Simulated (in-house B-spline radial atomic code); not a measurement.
The outermost shell (largest non-relativistic mean radius) with and without relativity; Dirac values are averaged over j. Computed with a B-spline radial code for spherical atoms: non-relativistic Hartree-Fock and Dirac-Hartree-Fock, averages of the configuration (point nuclei without relativity, finite nuclei with it).

| ion | configuration | outermost shell | radius non-relativistic (bohr) | radius Dirac (bohr) | radius change (%) | level non-relativistic (eV) | level Dirac (eV) | spin-orbit splitting (eV) |
| --- | --- | --- | --- | --- | --- | --- | --- | --- |
| O4+ | [He] 2s2 | 2s | 0.93594 | 0.93503 | -0.097072 | -111.314 | -111.41 | - |
| Ti4+ | [Ne] 3s2 3p6 | 3p | 1.0334 | 1.0316 | -0.17586 | -99.343 | -99.421 | 0.77194 |
| Se4+ | [Ar] 3d10 4s2 | 4s | 1.6448 | 1.621 | -1.448 | -64.852 | -65.824 | - |
| Rb4+ | [Ar] 3d10 4s2 4p3 | 4p | 1.5364 | 1.528 | -0.54645 | -66.943 | -67.172 | 1.1685 |
| Zr4+ | [Ar] 3d10 4s2 4p6 | 4p | 1.3304 | 1.3218 | -0.64534 | -80.301 | -80.635 | 2.017 |
| Tc4+ | [Kr] 4d3 | 4d | 1.4299 | 1.4407 | 0.75659 | -56.700 | -56.05 | 0.35627 |
| I4+ | [Kr] 4d10 5s2 5p1 | 5p | 2.082 | 2.0573 | -1.1857 | -49.341 | -49.744 | 1.527 |
| Xe4+ | [Kr] 4d10 5s2 5p2 | 5p | 1.9823 | 1.9583 | -1.2102 | -52.527 | -52.969 | 1.8288 |
| La4+ | [Kr] 4d10 5s2 5p5 | 5p | 1.7391 | 1.7164 | -1.3106 | -62.301 | -62.886 | 2.9559 |
| Eu4+ | [Xe] 4f5 | 5p | 1.5375 | 1.5051 | -2.1067 | -71.456 | -72.811 | 4.8876 |
| Dy4+ | [Xe] 4f8 | 5p | 1.4712 | 1.4335 | -2.5593 | -74.644 | -76.473 | 5.9481 |
| Re4+ | [Xe] 4f14 5d3 | 5d | 1.5748 | 1.5964 | 1.3711 | -53.439 | -52.042 | 1.0974 |
| Ac4+ | [Xe] 4f14 5d10 6s2 6p5 | 6p | 1.9413 | 1.8702 | -3.6624 | -56.515 | -58.287 | 8.0246 |
| Np4+ | [Rn] 5f3 | 6p | 1.7752 | 1.6899 | -4.8048 | -63.005 | -66.298 | 11.517 |

Cost: 28 timed runs behind this took 0.02 to 1.8 s of wall time each (median 0.24 s), on one thread (processor not recorded).
